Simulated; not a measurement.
Values are calculated unless marked as measured or tabulated.
Ho IV, 64 electrons, occupied as [Xe] 4f10. Level of theory: Dirac Kohn-Sham, exchange-only PBE, spin-unpolarised, spherical densities, point nucleus; open shells fill j = l - 1/2 first (a radial shooting solver on a logarithmic mesh with Libxc functionals).

Radial electron density D(r) = 4 pi r^2 rho(r):

```
   r/bohr * D(r) (the largest magnitude, 117, reaches the edge; | marks zero)
 0.001989 |      *
 0.002632 |         *
 0.003454 |              *
  0.00457 |                    *
 0.006047 |                           *
 0.008001 |                                  *
  0.01059 |                                        *
   0.0139 |                                           *
  0.01839 |                                         *
  0.02433 |                                      *
  0.03219 |                                      *
  0.04259 |                                              *
   0.0559 |                                                      *
  0.07397 |                                                      *
  0.09787 |                                             *
   0.1295 |                                           *
     0.17 |                                                 *
   0.2249 |                                          *
   0.2976 |                         *
   0.3937 |                       *
   0.5209 |                         *
   0.6838 |                 *
   0.9047 |        *
    1.197 |     *
    1.584 |  *
    2.096 |*
    2.751 *
     3.64 *
    4.816 *
```

D(r) has 4 maxima, at r = 0.0143, 0.0640, 0.178, 0.485 bohr, and minima at 0.0279, 0.117, 0.346 bohr, inside which lie 2.02, 11.19, 29.58 electrons.

The run behind this took 0.17 s on one thread (processor not recorded).
